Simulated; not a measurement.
Reactions of CH$_{9}$N$_{3}$Si, SMILES `C[Si](N)(N)N`.

Computed with an electronic-structure code on PBE0-D4/def2-TZVP structures; ΔE is electronic, products minus reactants. CCSD(T)/CBS is the MP2 limit (def2-TZVPP, def2-QZVPP) plus CCSD(T) − MP2 in def2-TZVPP, frozen cores. This one scheme is used for every species. Functionals use def2-TZVPP. B3LYP here is the variant with VWN-RPA as its local correlation; programs differ in this. Triplets are unrestricted, without spin–orbit coupling. For Mg outer-core shells are correlated without core-valence functions, which leaves a few kJ/mol of doubt a bond. Each species was taken in one conformer, which may not be the lowest. Close contacts that the SMILES don't draw, and that count in the energies: Al···F 2.03 Å in `N[SiH](F)[CH2][AlH2]`.

```json
{"reaction": "`C[Si](N)(N)N` → `NC(N)(N)[SiH3]`", "CCSD(T)/CBS(def2) (kcal/mol)": "95.1"}
{"reaction": "`C[Si](N)(N)N` → `NCN[SiH2]N`", "CCSD(T)/CBS(def2) (kcal/mol)": "?"}
{"reaction": "`C[Si](N)(N)N` + H₂S → `C[Si](N)(N)S` + NH₃", "CCSD(T)/CBS(def2) (kcal/mol)": "-1.6"}
{"reaction": "`C[Si](N)(N)N` → `[CH2]` (triplet) + `N[SiH](N)N`", "CCSD(T)/CBS(def2) (kcal/mol)": "115.0"}
{"reaction": "`C[Si](N)(N)N` + HCl → `N[Si](N)(N)Cl` + CH₄", "CCSD(T)/CBS(def2) (kcal/mol)": "-27.7"}
{"reaction": "`C[Si](N)(N)N` + `N[SiH](F)[CH2][AlH2]` → `N[Si](N)(N)F` + `C[SiH](N)[CH2][AlH2]`", "CCSD(T)/CBS(def2) (kcal/mol)": "6.0"}
{"reaction": "`C[Si](N)(N)N` + H₂ → `N[SiH](N)N` + CH₄", "CCSD(T)/CBS(def2) (kcal/mol)": "?"}
{"reaction": "`C[Si](N)(N)N` + H₂ → `C[SiH](N)N` + NH₃", "CCSD(T)/CBS(def2) (kcal/mol)": "?"}
{"reaction": "`C[Si](N)(N)N` + NH₃ → `N[Si](N)(N)N` + CH₄", "CCSD(T)/CBS(def2) (kcal/mol)": "-15.4"}
{"reaction": "`C[Si](N)(N)N` + `C[N](C)[MgH]` → `C[SiH](N)N` + `C[N](C)[Mg][NH2]`", "CCSD(T)/CBS(def2) (kcal/mol)": "2.5"}
```

**Question.** Fill in the missing values. (An estimate is asked.)

**Answer.** The program gave: `C[Si](N)(N)N` → `NCN[SiH2]N`: +51.3 kcal/mol; `C[Si](N)(N)N` + H₂ → `N[SiH](N)N` + CH₄: -5.3 kcal/mol; `C[Si](N)(N)N` + H₂ → `C[SiH](N)N` + NH₃: +11.7 kcal/mol.

Largest T1 diagnostic: 0.011, for `NC(N)(N)[SiH3]`.

Wall-clock times of runs on species here (2 to 15 atoms): PBE0-D4/def2-TZVPP single point (19 runs), 0.05 to 5.5 s each on 2 to 4 threads; CCSD(T)/def2-QZVPP single point (6 runs), 0.15 to 10 s each on 2 threads; PBE0-D4/def2-TZVP relaxation (19 runs), 0.15 to 83 s each on 2 to 4 threads; MP2/def2-QZVPP single point (13 runs), 8.5 to 49 s each on 4 threads; CCSD(T)/def2-TZVPP single point (19 runs), 0.1 s to 19 min each on 2 to 4 threads; PBE0-D4/def2-TZVP vibrational analysis (16 runs), 0.15 s to 5 min each on 2 to 4 threads. They ran on various AMD EPYC, Arm Neoverse and Intel Xeon processors (where recorded). Some hosts were shared, and the program was a development build.
